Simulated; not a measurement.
Consider the ligand exchange at a B–C bond: `OB[CH2][AlH2]` + `OCF` → `OBOCF` + `[CH3][AlH2]`.

Gas-phase electronic energies from the program, PBE0-D4/def2-TZVP geometries. CCSD(T)/CBS adds triple-zeta CCSD(T) − MP2 to the extrapolated MP2 energy (def2 sets, frozen cores). This one scheme is used for every species. DFT in def2-TZVPP. B3LYP here is the variant with VWN-RPA as its local correlation; programs differ in this. Each species was taken in one conformer, which may not be the lowest.

CCSD(T)/CBS gives -24.0 kcal/mol.

(1) Another level gave -22.9 kcal/mol. Which?
A. B3LYP/def2-TZVPP
B. HF/def2-TZVPP
C. r2SCANh/def2-TZVPP
D. PBE0-D4/def2-TZVPP

Largest T1 diagnostic among the species: 0.013.

## Answers

(1) D. PBE0-D4 -22.9, r2SCANh -24.2, B3LYP -25.4, HF/def2-TZVPP -28.0 kcal/mol.

Leaving LDA and LC-ωPBE aside and taking each functional with its dispersion term where it has one, the values, not all of them listed here, spread over 4.0 kcal/mol, from BHLYP-D4 to revPBE-D4. LDA lies −1.0 kcal/mol from PBE without D4. At CCSD(T), def2-SVP lies −3.1 kcal/mol from the extrapolated value and def2-TZVPP −0.4 kcal/mol.

CCSD(T)/CBS has its own doubt, a few kJ/mol and more with outer-core shells, so smaller differences from it don't rank the levels.

Wall-clock times of runs on species here (6 to 10 atoms): revPBE-D4/def2-TZVPP single point (4 runs), 0.7 to 2.9 s each; PBE0-D4/def2-TZVP vibrational analysis (4 runs), 24 s to 2.6 min each. They ran on 2 threads of Arm Neoverse V1 or Arm Neoverse V2 (where recorded). Some hosts were shared with other jobs. The program was a development build.
